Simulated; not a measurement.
The program was given this input:
Input:
```yaml
crystal:
  periodic: [false, false, false]
  atoms:
    - {symbol: N, position_ang: [-0.00000000, -0.00000000, -1.24271828]}
    - {symbol: C, position_ang: [-0.00000000, -0.00000000, -0.04267674]}
    - {symbol: O, position_ang: [0.00000000, 0.00000000, 1.11938605]}
basis:
  gaussian:
    orbitals: def2-SVP
hamiltonian:
  xc: b3lyp
magnetization: {spin_polarized: true, initial_magnetization: 1}
```

Question: What <S^2> does B3LYP/def2-SVP give?

Answer: 0.762

Question: What total energy does B3LYP/def2-SVP give?

Answer: -167.871940 Ha

Question: What number of basis functions does B3LYP/def2-SVP give?

Answer: 42
